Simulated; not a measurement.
nido-2,3-C2B4H8 (F for H, site b on B) (C₂H₇B₄F). Charge 0, multiplicity 1. Geometry B3LYP-D4/def2-SVP, basis def2-TZVP.

Cartesian coordinates in Å:
```
B 0.846 -0.199 1.117
B -0.675 0.683 -1.040
B 1.029 0.636 -0.466
B 0.080 -0.816 -0.390
C -0.648 -0.507 1.168
C -1.426 -0.057 0.065
F 2.152 0.942 -1.133
H -1.055 -1.284 1.823
H 1.736 -0.670 1.763
H -1.029 0.931 -2.155
H 0.235 -1.869 -0.930
H -2.414 -0.497 -0.103
H 1.089 1.061 0.854
H 0.081 1.645 -0.574
```

```tsv
run	HOMO (eV)	LUMO (eV)
A	-10.29	1.58
B	-7.36	-1.00
C	-8.99	0.51
D	-6.87	-1.35
E	-6.68	-1.56
F	-7.75	-0.62
```

LC-ωPBE has ω = 0.4 bohr⁻¹. HSE06 is defined as in plane-wave codes, on full-range PBE exchange. Another isomer (singlet) lies 0.05 eV lower at PBE0-D4/def2-TZVP; other spin states weren't run for this one.

Q: The runs used CAM-B3LYP, HSE06, LC-ωPBE, PBE, PBE0, r2SCAN. Estimate which is which.

A: A LC-ωPBE (range-separated); B HSE06 (range-separated); C CAM-B3LYP (range-separated); D r2SCAN (0 % exact exchange); E PBE (0 % exact exchange); F PBE0 (25 % exact exchange). Exact exchange lowers occupied and raises empty levels; among semilocal functionals meta-GGAs tend to open the gap a little, and such runs are hard to tell apart. The gap grows from 5.13 eV (PBE) to 11.87 eV (LC-ωPBE).

Run times: 6 timed runs behind this (inputs of 14 atoms) took 3.6 to 5.5 s of wall time each (median 4.1 s), on 4 threads of Arm Neoverse V1. Of these: LC-wPBE/def2-TZVP single point, 3.9 s; PBE0-D4/def2-TZVP single point, 4.2 s. The times give a sense of scale, and aren't a controlled comparison. The hosts were shared, so the times are rough. The program was a development build.
